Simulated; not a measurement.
A short molecular-dynamics run on C$_{2}$H$_{6}$InNO$_{3}$, SMILES `CC#[N+][In-]([OH])([OH])[OH]`.

```yaml
crystal:
  periodic: [false, false, false]
  atoms:
    - {symbol: C, position_ang: [0.856758, -2.068054, 2.108020]}
    - {symbol: C, position_ang: [0.447396, -1.108567, 1.110810]}
    - {symbol: N, position_ang: [0.123139, -0.347976, 0.320906]}
    - {symbol: In, position_ang: [-0.518314, 1.251033, -1.279227]}
    - {symbol: O, position_ang: [0.264135, 0.346957, -2.874984]}
    - {symbol: O, position_ang: [0.466933, 2.791386, -0.482876]}
    - {symbol: O, position_ang: [-2.487102, 1.126895, -0.988183]}
    - {symbol: H, position_ang: [0.017576, -2.292251, 2.767989]}
    - {symbol: H, position_ang: [1.186951, -2.986327, 1.620391]}
    - {symbol: H, position_ang: [1.678221, -1.657285, 2.696706]}
    - {symbol: H, position_ang: [-0.420877, -0.024925, -3.434698]}
    - {symbol: H, position_ang: [1.226960, 3.031602, -1.017116]}
    - {symbol: H, position_ang: [-2.821476, 1.902613, -0.532938]}
basis:
  gaussian: {orbitals: def2-SVP}
magnetization: {spin_polarized: true, initial_magnetization: 0}
hamiltonian: {xc: {name: BLYP}}
md: {timestep: 0.5 fs, n_steps: 30, ensemble: nvt_nose_hoover, temperature: 300, initial_velocities: maxwell_boltzmann, seed: 733}
```

```sh
$ dft run in.yaml --threads 4 --pin off --events-out ev --progress --plain --max-ram 11315MiB
```

| step | time (fs) | potential energy (eV) | kinetic (eV) | T (K) | conserved (eV) |
| --- | --- | --- | --- | --- | --- |
| 0 | 0.0 | -14966.0364 | 0.4266 | 300 | -14965.6098 |
| 1 | 0.5 | -14966.0359 | 0.4264 | 300 | -14965.6095 |
| 2 | 1.0 | -14966.0260 | 0.4170 | 293 | -14965.6089 |
| 3 | 1.5 | -14966.0146 | 0.4061 | 286 | -14965.6086 |
| 4 | 2.0 | -14966.0073 | 0.3987 | 280 | -14965.6086 |
| 5 | 2.5 | -14966.0037 | 0.3948 | 278 | -14965.6088 |
| 6 | 3.0 | -14965.9998 | 0.3908 | 275 | -14965.6091 |
| 7 | 3.5 | -14965.9924 | 0.3833 | 270 | -14965.6090 |
| 8 | 4.0 | -14965.9811 | 0.3723 | 262 | -14965.6088 |
| 9 | 4.5 | -14965.9688 | 0.3602 | 253 | -14965.6086 |
| 10 | 5.0 | -14965.9589 | 0.3504 | 246 | -14965.6085 |
| 11 | 5.5 | -14965.9533 | 0.3448 | 242 | -14965.6085 |
| 12 | 6.0 | -14965.9516 | 0.3430 | 241 | -14965.6087 |
| 13 | 6.5 | -14965.9519 | 0.3431 | 241 | -14965.6088 |
| 14 | 7.0 | -14965.9516 | 0.3427 | 241 | -14965.6090 |
| 15 | 7.5 | -14965.9486 | 0.3397 | 239 | -14965.6091 |
| 16 | 8.0 | -14965.9418 | 0.3329 | 234 | -14965.6091 |
| 17 | 8.5 | -14965.9310 | 0.3222 | 227 | -14965.6090 |
| 18 | 9.0 | -14965.9175 | 0.3089 | 217 | -14965.6088 |
| 19 | 9.5 | -14965.9049 | 0.2966 | 209 | -14965.6085 |
| 20 | 10.0 | -14965.8982 | 0.2903 | 204 | -14965.6083 |
| 21 | 10.5 | -14965.9014 | 0.2935 | 206 | -14965.6083 |
| 22 | 11.0 | -14965.9135 | 0.3053 | 215 | -14965.6087 |
| 23 | 11.5 | -14965.9286 | 0.3199 | 225 | -14965.6092 |
| 24 | 12.0 | -14965.9384 | 0.3295 | 232 | -14965.6095 |
| 25 | 12.5 | -14965.9374 | 0.3285 | 231 | -14965.6095 |
| 26 | 13.0 | -14965.9251 | 0.3166 | 223 | -14965.6092 |
| 27 | 13.5 | -14965.9062 | 0.2983 | 210 | -14965.6087 |
| 28 | 14.0 | -14965.8877 | 0.2802 | 197 | -14965.6083 |
| 29 | 14.5 | -14965.8760 | 0.2689 | 189 | -14965.6081 |
| 30 | 15.0 | -14965.8754 | 0.2685 | 189 | -14965.6080 |

Velocities are drawn at the set temperature; a run this short doesn't reach equilibrium.

Frames (Å, forces in eV/Å):

```xyz
13
time=0.0 fs
C     0.857   -2.068    2.108   -0.018    0.042   -0.043
C     0.447   -1.109    1.111    0.601   -1.415    1.466
N     0.123   -0.348    0.321   -0.661    1.535   -1.603
In   -0.518    1.251   -1.279   -0.058    0.145   -0.144
O     0.264    0.347   -2.875    1.084   -0.133   -0.271
O     0.467    2.791   -0.483   -0.217    0.551    0.956
O    -2.487    1.127   -0.988   -0.699   -0.840   -0.269
H     0.018   -2.292    2.768   -0.407   -0.159    0.382
H     1.187   -2.986    1.620    0.187   -0.511   -0.201
H     1.678   -1.657    2.697    0.436    0.163    0.346
H    -0.421   -0.025   -3.435   -0.671   -0.320   -0.496
H     1.227    3.032   -1.017    0.691    0.196   -0.536
H    -2.821    1.903   -0.533   -0.268    0.746    0.414
13
time=1.0 fs
C     0.852   -2.069    2.108    0.739   -0.583   -0.153
C     0.452   -1.109    1.110    0.368   -1.150    1.143
N     0.122   -0.347    0.319   -0.508    1.233   -1.283
In   -0.517    1.250   -1.281   -0.342    0.296    0.111
O     0.264    0.349   -2.865    1.496   -0.056   -0.155
O     0.466    2.796   -0.483    0.511    0.757    0.408
O    -2.498    1.129   -0.985   -0.131   -1.592   -0.770
H     0.025   -2.291    2.783   -0.442   -0.110    0.361
H     1.180   -3.020    1.613   -0.082    0.333    0.208
H     1.695   -1.653    2.692    0.066   -0.075    0.080
H    -0.418   -0.009   -3.420   -1.011   -0.520   -0.825
H     1.238    3.037   -1.034   -0.073   -0.048   -0.003
H    -2.820    1.890   -0.531   -0.590    1.515    0.877
13
time=2.0 fs
C     0.848   -2.070    2.107    1.241   -1.068   -0.022
C     0.457   -1.110    1.110    0.038   -0.651    0.584
N     0.121   -0.345    0.316   -0.258    0.714   -0.737
In   -0.516    1.249   -1.282   -0.615    0.470    0.373
O     0.265    0.352   -2.855    1.385   -0.274   -0.493
O     0.465    2.801   -0.483    1.110    0.910   -0.070
O    -2.508    1.129   -0.982    0.046   -1.527   -0.785
H     0.029   -2.291    2.801   -0.317   -0.024    0.210
H     1.173   -3.051    1.608   -0.265    0.960    0.496
H     1.713   -1.650    2.687   -0.294   -0.296   -0.159
H    -0.425    0.002   -3.414   -0.818   -0.429   -0.707
H     1.249    3.042   -1.051   -0.708   -0.246    0.456
H    -2.823    1.891   -0.522   -0.545    1.461    0.854
13
time=3.0 fs
C     0.846   -2.072    2.107    1.427   -1.350    0.259
C     0.462   -1.112    1.111   -0.331   -0.049   -0.074
N     0.119   -0.343    0.312    0.038    0.097   -0.088
In   -0.514    1.248   -1.284   -0.873    0.663    0.639
O     0.267    0.354   -2.845    0.871   -0.691   -1.172
O     0.465    2.806   -0.483    1.368    0.938   -0.329
O    -2.518    1.129   -0.979   -0.122   -0.694   -0.322
H     0.030   -2.291    2.822   -0.095    0.081   -0.027
H     1.164   -3.073    1.607   -0.344    1.289    0.629
H     1.729   -1.649    2.681   -0.545   -0.449   -0.307
H    -0.439    0.009   -3.414   -0.214   -0.138   -0.248
H     1.253    3.045   -1.064   -1.005   -0.330    0.687
H    -2.831    1.906   -0.504   -0.176    0.632    0.353
13
time=4.0 fs
C     0.844   -2.075    2.107    1.341   -1.401    0.567
C     0.466   -1.114    1.112   -0.676    0.519   -0.686
N     0.118   -0.340    0.309    0.325   -0.495    0.535
In   -0.513    1.247   -1.285   -1.114    0.863    0.904
O     0.270    0.356   -2.836    0.310   -1.104   -1.875
O     0.466    2.812   -0.483    1.236    0.827   -0.326
O    -2.529    1.129   -0.977   -0.354    0.301    0.255
H     0.029   -2.290    2.842    0.133    0.181   -0.275
H     1.151   -3.083    1.612   -0.329    1.314    0.612
H     1.739   -1.652    2.673   -0.637   -0.513   -0.342
H    -0.455    0.015   -3.416    0.436    0.157    0.248
H     1.248    3.045   -1.070   -0.914   -0.286    0.645
H    -2.842    1.927   -0.483    0.242   -0.361   -0.262
13
time=5.0 fs
C     0.843   -2.079    2.107    1.043   -1.185    0.812
C     0.470   -1.115    1.112   -0.945    0.941   -1.140
N     0.117   -0.338    0.306    0.560   -0.966    1.032
In   -0.512    1.246   -1.287   -1.332    1.056    1.155
O     0.272    0.357   -2.828   -0.039   -1.377   -2.364
O     0.468    2.818   -0.483    0.735    0.591   -0.060
O    -2.540    1.128   -0.975   -0.444    0.990    0.654
H     0.030   -2.288    2.859    0.292    0.255   -0.462
H     1.135   -3.080    1.623   -0.230    1.032    0.449
H     1.743   -1.661    2.661   -0.557   -0.484   -0.264
H    -0.468    0.022   -3.416    0.862    0.326    0.556
H     1.234    3.042   -1.071   -0.458   -0.130    0.328
H    -2.849    1.944   -0.465    0.513   -1.048   -0.697
13
time=6.0 fs
C     0.843   -2.085    2.108    0.587   -0.670    0.951
C     0.474   -1.116    1.111   -1.104    1.145   -1.361
N     0.116   -0.337    0.303    0.710   -1.254    1.339
In   -0.511    1.246   -1.288   -1.524    1.226    1.381
O     0.275    0.358   -2.821   -0.079   -1.467   -2.546
O     0.470    2.825   -0.483   -0.017    0.277    0.404
O    -2.551    1.128   -0.972   -0.340    1.232    0.776
H     0.034   -2.283    2.872    0.343    0.291   -0.545
H     1.117   -3.068    1.638   -0.059    0.444    0.144
H     1.741   -1.674    2.646   -0.311   -0.370   -0.090
H    -0.472    0.033   -3.411    0.957    0.332    0.590
H     1.216    3.038   -1.068    0.248    0.096   -0.192
H    -2.853    1.952   -0.453    0.589   -1.282   -0.852
13
time=7.0 fs
C     0.844   -2.090    2.110    0.053    0.100    0.964
C     0.476   -1.116    1.110   -1.132    1.098   -1.317
N     0.116   -0.336    0.302    0.760   -1.329    1.423
In   -0.510    1.245   -1.289   -1.685    1.363    1.569
O     0.278    0.357   -2.816    0.202   -1.382   -2.405
O     0.472    2.832   -0.483   -0.719   -0.012    0.853
O    -2.562    1.129   -0.969   -0.055    1.015    0.607
H     0.041   -2.275    2.880    0.275    0.289   -0.507
H     1.098   -3.051    1.654    0.151   -0.380   -0.267
H     1.737   -1.690    2.631    0.060   -0.193    0.147
H    -0.467    0.046   -3.400    0.707    0.185    0.341
H     1.201    3.035   -1.067    0.902    0.298   -0.696
H    -2.850    1.948   -0.449    0.481   -1.050   -0.712
13
time=8.0 fs
C     0.845   -2.096    2.112   -0.402    0.906    0.808
C     0.478   -1.115    1.107   -1.027    0.807   -1.014
N     0.116   -0.337    0.301    0.706   -1.187    1.280
In   -0.509    1.244   -1.290   -1.812    1.462    1.714
O     0.280    0.356   -2.812    0.756   -1.160   -1.988
O     0.473    2.839   -0.483   -0.965   -0.158    0.965
O    -2.573    1.131   -0.965    0.379    0.353    0.151
H     0.050   -2.265    2.883    0.097    0.252   -0.352
H     1.081   -3.039    1.668    0.329   -1.189   -0.665
H     1.734   -1.709    2.617    0.463    0.001    0.383
H    -0.456    0.061   -3.386    0.160   -0.077   -0.143
H     1.193    3.034   -1.073    1.100    0.360   -0.858
H    -2.843    1.934   -0.452    0.216   -0.372   -0.282
13
time=9.0 fs
C     0.845   -2.101    2.116   -0.570    1.385    0.422
C     0.478   -1.113    1.103   -0.805    0.312   -0.493
N     0.116   -0.338    0.301    0.557   -0.853    0.935
In   -0.509    1.244   -1.291   -1.905    1.527    1.814
O     0.283    0.354   -2.810    1.394   -0.897   -1.462
O     0.474    2.845   -0.482   -0.617   -0.129    0.606
O    -2.584    1.133   -0.961    0.878   -0.605   -0.500
H     0.061   -2.252    2.883   -0.157    0.191   -0.110
H     1.067   -3.037    1.676    0.381   -1.580   -0.858
H     1.735   -1.727    2.607    0.754    0.145    0.536
H    -0.443    0.075   -3.374   -0.488   -0.357   -0.700
H     1.196    3.037   -1.087    0.705    0.254   -0.539
H    -2.834    1.917   -0.457   -0.129    0.605    0.347
13
time=10.0 fs
C     0.845   -2.105    2.119   -0.339    1.309   -0.161
C     0.478   -1.111    1.099   -0.496   -0.315    0.172
N     0.117   -0.340    0.302    0.339   -0.380    0.445
In   -0.508    1.244   -1.292   -1.967    1.564    1.873
O     0.287    0.351   -2.808    1.762   -0.741   -1.121
O     0.475    2.852   -0.480    0.031   -0.015   -0.009
O    -2.595    1.134   -0.958    1.269   -1.398   -1.047
H     0.070   -2.237    2.882   -0.419    0.121    0.155
H     1.056   -3.050    1.675    0.272   -1.306   -0.728
H     1.743   -1.744    2.602    0.799    0.186    0.539
H    -0.435    0.086   -3.368   -0.874   -0.509   -1.035
H     1.206    3.042   -1.105    0.011    0.069    0.041
H    -2.826    1.905   -0.459   -0.388    1.416    0.876
13
time=11.0 fs
C     0.844   -2.107    2.122    0.170    0.824   -0.739
C     0.478   -1.109    1.095   -0.151   -0.970    0.873
N     0.119   -0.342    0.304    0.094    0.143   -0.099
In   -0.508    1.244   -1.292   -2.001    1.581    1.893
O     0.293    0.348   -2.808    1.578   -0.784   -1.196
O     0.475    2.859   -0.479    0.590    0.074   -0.563
O    -2.605    1.135   -0.955    1.380   -1.439   -1.103
H     0.074   -2.221    2.882   -0.590    0.058    0.347
H     1.048   -3.075    1.668    0.067   -0.545   -0.357
H     1.758   -1.759    2.602    0.563    0.119    0.387
H    -0.435    0.092   -3.372   -0.714   -0.443   -0.921
H     1.215    3.048   -1.123   -0.592   -0.088    0.563
H    -2.822    1.906   -0.453   -0.394    1.468    0.916
13
time=12.0 fs
C     0.844   -2.109    2.125    0.681    0.259   -1.084
C     0.478   -1.109    1.092    0.170   -1.531    1.476
N     0.120   -0.344    0.305   -0.126    0.605   -0.579
In   -0.508    1.244   -1.293   -2.012    1.584    1.879
O     0.299    0.345   -2.807    0.957   -0.962   -1.597
O     0.476    2.866   -0.478    0.854    0.081   -0.878
O    -2.614    1.134   -0.953    1.245   -0.679   -0.630
H     0.074   -2.205    2.885   -0.584    0.013    0.377
H     1.040   -3.106    1.657   -0.135    0.302    0.063
H     1.779   -1.773    2.606    0.144   -0.003    0.146
H    -0.441    0.094   -3.385   -0.122   -0.223   -0.445
H     1.219    3.053   -1.136   -0.897   -0.163    0.844
H    -2.822    1.921   -0.439   -0.176    0.717    0.429
13
time=13.0 fs
C     0.845   -2.111    2.127    0.970   -0.174   -1.112
C     0.477   -1.109    1.090    0.404   -1.877    1.855
N     0.121   -0.345    0.306   -0.267    0.893   -0.877
In   -0.508    1.244   -1.293   -2.000    1.572    1.830
O     0.305    0.341   -2.808    0.268   -1.129   -2.027
O     0.478    2.873   -0.478    0.770   -0.008   -0.895
O    -2.622    1.134   -0.951    1.054    0.320    0.008
H     0.068   -2.188    2.892   -0.385   -0.017    0.228
H     1.032   -3.133    1.647   -0.273    0.948    0.393
H     1.801   -1.788    2.611   -0.301   -0.116   -0.097
H    -0.448    0.094   -3.401    0.528    0.009    0.094
H     1.215    3.057   -1.141   -0.851   -0.143    0.823
H    -2.823    1.943   -0.420    0.083   -0.278   -0.223
13
time=14.0 fs
C     0.846   -2.113    2.128    0.974   -0.409   -0.898
C     0.477   -1.111    1.089    0.508   -1.922    1.923
N     0.122   -0.346    0.306   -0.292    0.929   -0.914
In   -0.508    1.244   -1.293   -1.965    1.542    1.747
O     0.312    0.336   -2.810   -0.211   -1.189   -2.253
O     0.480    2.879   -0.478    0.350   -0.186   -0.612
O    -2.629    1.133   -0.949    0.947    1.062    0.482
H     0.058   -2.172    2.901   -0.065   -0.044   -0.032
H     1.020   -3.152    1.641   -0.338    1.294    0.582
H     1.820   -1.803    2.615   -0.641   -0.180   -0.279
H    -0.451    0.094   -3.417    0.950    0.154    0.464
H     1.203    3.059   -1.139   -0.469   -0.036    0.499
H    -2.823    1.962   -0.404    0.250   -1.015   -0.708
13
time=15.0 fs
C     0.848   -2.116    2.128    0.747   -0.441   -0.574
C     0.478   -1.114    1.090    0.475   -1.652    1.667
N     0.123   -0.346    0.305   -0.197    0.697   -0.676
In   -0.509    1.244   -1.293   -1.907    1.493    1.631
O     0.318    0.330   -2.814   -0.374   -1.116   -2.180
O     0.482    2.886   -0.478   -0.318   -0.428   -0.090
O    -2.636    1.133   -0.947    0.960    1.369    0.672
H     0.048   -2.156    2.910    0.266   -0.075   -0.298
H     1.006   -3.158    1.640   -0.339    1.329    0.623
H     1.833   -1.820    2.616   -0.808   -0.181   -0.367
H    -0.444    0.096   -3.429    1.037    0.186    0.565
H     1.186    3.061   -1.132    0.163    0.134   -0.065
H    -2.821    1.972   -0.394    0.296   -1.315   -0.907
```

Hardware: 4 threads of an Arm Neoverse V1 on a shared host. Wall time 2.4 min, peak host memory 0.57 GiB.
